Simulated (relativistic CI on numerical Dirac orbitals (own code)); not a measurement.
**Lv XXXI: q coefficients and field-shift factors**

Computed by Dirac-Coulomb-Breit CI, orbitals from a KLI potential per configuration, derivatives by finite differences, unscaled Slater integrals, QED left out (own radial code, finite nucleus).

CI space (outside the closed core [Xe] 4f14 5d10 6s2): 5f⁶, 5f⁵7s, 5f⁴7s². The list is cut by size and lacks configurations that can hold low levels.

With x = (α/α₀)² − 1 an excitation energy changes as ω = ω₀ + qx; K = 2q/ω₀ is the relative enhancement. Terms are leading LS components, so labels can repeat. The field-shift factor is F = δν/δ⟨r²⟩ for the transition from the lowest level.

Lowest level 5f⁶ ³P0.

```tsv
Level	ω₀ (cm⁻¹)	q (cm⁻¹)	K	F (GHz/fm²)
5f⁶ ⁵D1	62102.0	67410	2.17	78.1
5f⁶ ⁷F2	92583.3	79980	1.73	96.6
5f⁶ ³H6	98463.2	64660	1.31	83.2
5f⁶ ⁷F3	106107.2	77830	1.47	97.2
5f⁶ ⁷F4	115728.1	78500	1.36	99.9
5f⁶ ⁵G5	118292.7	76050	1.29	98.1
5f⁶ ⁷F0	137285.8	132400	1.93	156
5f⁶ ⁷F2	146682.4	118000	1.61	144
5f⁶ ⁵G6	157018.2	133100	1.7	161
5f⁶ ⁷F3	158471.8	130100	1.64	159
5f⁶ ⁷F1	165056.6	139300	1.69	169
5f⁶ ⁷F4	167948.6	133100	1.58	163
5f⁶ ⁵L7	171189.9	129500	1.51	161
5f⁶ ⁷F5	171385.9	133500	1.56	165
5f⁶ ⁵D2	179873.6	135300	1.5	168
5f⁶ ³H5	180230.2	128000	1.42	161
5f⁶ ³M10	183352.4	128100	1.4	163
5f⁶ ³K8	185715.5	130900	1.41	165
5f⁶ ³F3	186424.5	133500	1.43	168
5f⁶ ⁵H4	187883.1	134000	1.43	168
5f⁶ ⁵G2	189341.0	132300	1.4	167
5f⁶ ³H6	193930.0	137100	1.41	173
5f⁶ ³M9	195072.9	132400	1.36	169
```

At this charge energies of transitions that change n are usually good to better than 1 %, and those within a shell (Δn = 0) to a few per cent. Terms inside the open d or f shell come out 10 to 20 % too wide with unscaled integrals.
